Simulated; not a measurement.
Reactions of C3H6OSe (`CC(O)=C[SeH]`).

Computed with an electronic-structure code on PBE0-D4/def2-TZVP structures; ΔE is electronic, products minus reactants. CBS: MP2 limit from def2 TZ/QZ plus the TZ coupled-cluster correction, frozen cores. This one scheme is used for every species. Double bonds are as drawn, so ΔE can hold a change between cis and trans. Functionals use def2-TZVPP. For Se outer-core shells are correlated without core-valence functions, which leaves a few kJ/mol of doubt a bond. Scalar relativity is left out up to krypton. One conformer a species, not always the lowest.

```tsv
reaction	r2SCAN-D4 (kJ/mol)
`C/C(O)=C\[SeH]` + `C=CCN` → `C=CC(N)[SeH]` + `C=C(C)O`	-24
`C/C(O)=C\[SeH]` + `OPO` → `OP(O)[SeH]` + `C=C(C)O`	-91
`C/C(O)=C\[SeH]` → `CO/C=C\[SeH]`	58
`C/C(O)=C\[SeH]` + PH₃ → `P[SeH]` + `C=C(C)O`	-69
`C/C(O)=C\[SeH]` → `C=C([SeH])CO`	37
```

Give the CCSD(T)/CBS values in the same order. (Estimate.)

Computed: -23, -78, 61, -65, 28 kJ/mol.

Largest T1 diagnostic: 0.013, for `OPO`.

Wall-clock times of runs on species here: PBE0-D4/def2-TZVP vibrational analysis (7 runs), 8.5 s to 3.4 min each. They ran on 2 to 4 threads of various AMD EPYC, Arm Neoverse and Intel Xeon processors (where recorded). Some shared hosts; development build.
